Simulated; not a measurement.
The same ligand exchange along the group B, Al, Ga, In.

Gas-phase electronic energies from the program, PBE0-D4/def2-TZVP geometries. CBS: MP2 limit from def2 TZ/QZ plus the TZ coupled-cluster correction, frozen cores. This one scheme is used for every species. def2 core potentials past Kr. For Ga, In outer-core shells are correlated without core-valence functions, which leaves a few kJ/mol of doubt a bond. Scalar relativity is left out up to krypton. One conformer a species, not always the lowest.

Question: Order these by ΔE at CCSD(T)/CBS, lowest first. (Estimate.)
A. `O=C=[N][Al]([Cl])[Cl]` + CH₃OH → `C[O][Al]([Cl])[Cl]` + `N=C=O`
B. `O=C=[N][In]([Cl])[Cl]` + CH₃OH → `C[O][In]([Cl])[Cl]` + `N=C=O`
C. `O=C=[N][Ga]([Cl])[Cl]` + CH₃OH → `C[O][Ga]([Cl])[Cl]` + `N=C=O`
D. `O=C=NB(Cl)Cl` + CH₃OH → `COB(Cl)Cl` + `N=C=O`

Answer: D (-41.5 kJ/mol), A (+5.8 kJ/mol), C (+19.8 kJ/mol), B (+34.7 kJ/mol).

Largest T1 diagnostic: 0.018, for `N=C=O`.

Wall-clock times of runs on species here: PBE0-D4/def2-TZVP vibrational analysis (10 runs), 16 s to 2.5 min each. They ran on 2 to 4 threads of various Arm Neoverse and Intel Xeon processors (where recorded). Some shared hosts; development build.
